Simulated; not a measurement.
input.yaml

```yaml
crystal:
  periodic: [false, false, false]
  atoms:
    - { symbol: B, position_ang: [-0.002144, 0.152144, -0.367132] }
    - { symbol: Cl, position_ang: [-0.050185, -0.150769, 2.659512] }
    - { symbol: "N", position_ang: [1.279207, -0.008634, -0.868559] }
    - { symbol: H, position_ang: [2.070113, -0.248658, -0.270943] }
    - { symbol: H, position_ang: [1.509398, 0.112259, -1.86118] }
    - { symbol: F, position_ang: [-1.095887, 0.462817, -1.042465] }
    - { symbol: F, position_ang: [0.091297, -0.319159, 4.255767] }
magnetization:
  spin_polarized: true
  initial_magnetization: 1
basis:
  gaussian: { orbitals: def2-SVP }
hamiltonian:
  xc: pbe
  dispersion: d4
relax:
  f_tol: 0.03
  max_steps: 50
```

Run as:

```bash
$ dft run input.yaml --threads 2 --pin off --max-ram 3072MiB --backend cpu --events-out ev --progress --plain --runs-dir out
```

Hardware: 2 threads of Arm Neoverse V2, on a shared host.

Question: Roughly how long does this run take, and how much memory?

Answer: 49 s, with a peak of 0.16 GiB, for 21 ionic steps.
